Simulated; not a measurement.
Program: an electronic-structure code. Geometries: PBE0-D4/def2-TZVP. ΔE: electronic, gas phase. CCSD(T)/CBS is the MP2 limit (def2-TZVPP, def2-QZVPP) plus CCSD(T) − MP2 in def2-TZVPP, frozen cores. This one scheme is used for every species. Functionals use def2-TZVPP. B3LYP here is the variant with VWN-RPA as its local correlation; programs differ in this. HSE06 is defined as in plane-wave codes. For Ga outer-core shells are correlated without core-valence functions, which leaves a few kJ/mol of doubt a bond. Scalar relativity is left out up to krypton. One conformer a species, not always the lowest.

`C#[C][GaH][Cl]` + CH₃SH → `C[S][GaH][Cl]` + `C#C`  (ligand exchange at a Ga–C bond)

```csv
level,ΔE (kcal/mol),difference from CCSD(T)/CBS
LDA (SPW92),-15.9,-2.0
PBE-D4,-15.2,-1.3
revPBE-D4,-14.9,-1.0
r2SCAN-D4,-14.7,-0.8
B97M-V,-14.1,-0.2
PBE0-D4,-14.7,-0.8
B3LYP-D4,-14.6,-0.7
r2SCANh-D4,-14.6,-0.7
r2SCAN0-D4,-14.4,-0.5
HSE06-D4,-14.7,-0.8
BHLYP-D4,-14.2,-0.3
CAM-B3LYP-D4,-13.6,0.3
ωB97X-V,-13.2,0.7
ωB97M-V,-13.6,0.3
B2PLYP,-13.0,0.9
PBE-QIDH,-13.4,0.5
PBE,-14.3,-0.4
revPBE,-13.3,0.6
BLYP,-13.2,0.7
r2SCAN,-14.5,-0.6
PBE0,-13.9,0.0
B3LYP,-13.1,0.8
r2SCANh,-14.3,-0.4
r2SCAN0,-14.1,-0.2
HSE06,-13.9,0.0
CAM-B3LYP,-12.7,1.2
LC-ωPBE,-12.7,1.2
RPA@PBE/def2-TZVPP,-10.9,3.0
HF/def2-SVP,-11.4,2.5
MP2/def2-SVP,-13.2,0.7
CCSD/def2-SVP,-12.8,1.1
CCSD(T)/def2-SVP,-13.1,0.8
HF/def2-TZVPP,-11.0,2.9
MP2/def2-TZVPP,-12.8,1.1
SCS-MP2/def2-TZVPP,-11.8,2.1
CCSD/def2-TZVPP,-11.9,2.0
MP2/def2-QZVPP,-13.6,0.3
HF/CBS(def2),-10.7,3.2
MP2/CBS(def2),-14.4,-0.5
CCSD/CBS(def2),-13.5,0.4
CCSD(T)/CBS,-13.9,0
```

Largest T1 diagnostic among the species: 0.013.

The D4 term adds −1.5 kcal/mol with B3LYP and −0.8 kcal/mol with PBE0; it sums over pairs of atoms, weighted by their polarisabilities, and B3LYP, whose exchange is more repulsive, gets the larger term. At CCSD(T), def2-SVP lies +0.8 kcal/mol from the extrapolated value and def2-TZVPP +1.6 kcal/mol. Leaving LDA and LC-ωPBE aside and taking each functional with its dispersion term where it has one, the values spread over 2.2 kcal/mol, from PBE-D4 to B2PLYP. LDA lies −1.6 kcal/mol from PBE without D4.

CCSD(T)/CBS has its own doubt, a few kJ/mol and more with outer-core shells, so smaller differences from it don't rank the levels.

Wall-clock times of runs on species here (4 to 8 atoms): revPBE-D4/def2-TZVPP single point (4 runs), 0.3 to 2.1 s each; CCSD(T)/def2-SVP single point (4 runs), 0.2 to 4.4 s each; B3LYP-D4/def2-TZVPP single point (4 runs), 0.45 to 4.9 s each; B97M-V/def2-TZVPP single point (4 runs), 0.85 to 9.5 s each; PBE0-D4/def2-TZVP relaxation (4 runs), 2.4 to 28 s each; PBE0-D4/def2-TZVP vibrational analysis (4 runs), 6 s to 2.1 min each. They ran on 2 to 4 threads of Intel Xeon 6975P-C (where recorded). Some hosts were shared, so the times are rough. The program was a development build.
